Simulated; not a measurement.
Values are calculated unless marked as measured or tabulated.
Ionisation ladder of lutetium, from Lu22+ to Lu43+. Each ion is in the ground configuration listed by NIST, and IE = E(next ion) - E(this ion). Code: a radial shooting solver on a logarithmic mesh with Libxc functionals. Model: non-relativistic Kohn-Sham, LDA (Slater exchange, Perdew-Wang correlation), spin-unpolarised, spherical densities, point nucleus; relativity is left out, which matters for an element this heavy.

species      configuration  E (hartree)  IE, Delta-SCF (eV)  -e(HOMO) (eV)  HOMO  <r> HOMO (bohr)  IE, NIST (eV)       kind  error (eV)
Lu22+        [Kr] 4d10 4f3  -13652.7622              629.50         607.07    4f            0.489            630     theory        -0.5
Lu23+        [Kr] 4d10 4f2  -13629.6283              675.13         652.13    4f            0.480            670     theory        +5.1
Lu24+        [Kr] 4d10 4f1  -13604.8177              721.89         698.32    4f            0.472            713     theory        +8.9
Lu25+            [Kr] 4d10  -13578.2889              949.21         926.19    4d            0.483            941     theory        +8.2
Lu26+             [Kr] 4d9  -13543.4061              995.68         972.34    4d            0.479            985     theory       +10.7
Lu27+             [Kr] 4d8  -13506.8156              1042.8         1019.1    4d            0.474           1032     theory       +10.8
Lu28+             [Kr] 4d7  -13468.4949              1090.4         1066.5    4d            0.470           1081     theory        +9.4
Lu29+             [Kr] 4d6  -13428.4217              1138.7         1114.5    4d            0.466           1130     theory        +8.7
Lu30+             [Kr] 4d5  -13386.5737              1187.6         1163.1    4d            0.462           1178     theory        +9.6
Lu31+             [Kr] 4d4  -13342.9294              1237.1         1212.3    4d            0.458           1242     theory        -4.9
Lu32+             [Kr] 4d3  -13297.4672              1287.1         1262.0    4d            0.454           1292     theory        -4.9
Lu33+             [Kr] 4d2  -13250.1660              1337.7         1312.3    4d            0.451           1345     theory        -7.3
Lu34+             [Kr] 4d1  -13201.0053              1388.9         1363.2    4d            0.447           1395     theory        -6.1
Lu35+                 [Kr]  -13149.9647              1579.6         1554.3    4p            0.454           1591     theory       -11.4
Lu36+    [Ar] 3d10 4s2 4p5  -13091.9140              1630.4         1605.0    4p            0.451           1641     theory       -10.6
Lu37+    [Ar] 3d10 4s2 4p4  -13031.9961              1681.6         1656.0    4p            0.448           1696     theory       -14.4
Lu38+    [Ar] 3d10 4s2 4p3  -12970.1999              1732.9         1707.2    4p            0.446           1747     theory       -14.1
Lu39+    [Ar] 3d10 4s2 4p2  -12906.5158              1784.5         1758.7    4p            0.443           1875     theory       -90.5
Lu40+    [Ar] 3d10 4s2 4p1  -12840.9373              1836.1         1810.3    4p            0.440           1933     theory       -96.9
Lu41+        [Ar] 3d10 4s2  -12773.4622              1964.9         1939.6    4s            0.442           2067     theory      -102.1
Lu42+        [Ar] 3d10 4s1  -12701.2548              2014.3         1990.0    4s            0.439           2126  semi-emp.      -111.2
Lu43+            [Ar] 3d10  -12627.2291              3608.7         3548.6    3d            0.188           3590     theory       +18.7

Reference values: NIST Atomic Spectra Database (exp. = measured, semi-emp. = semi-empirical, theory = theoretical value adopted there). Errors are taken from the NIST values before rounding. The ionisation energy per charge of the ion left behind rises most, in proportion, at Lu43+ ([Ar] 3d10), from 46.845 to 82.016 eV. Relativity is left out here, which matters for elements this heavy. Spin polarisation and multiplet splitting are left out, so open shells lie too high by an amount that depends on their filling.

Beside tabulated values, note that spin-unpolarised runs miss the spin-polarisation part of the exchange energy of open shells.

Time and hardware: 23 timed runs behind this needed 0.06 to 0.09 s of wall time each (median 0.08 s), on one thread (processor not recorded).
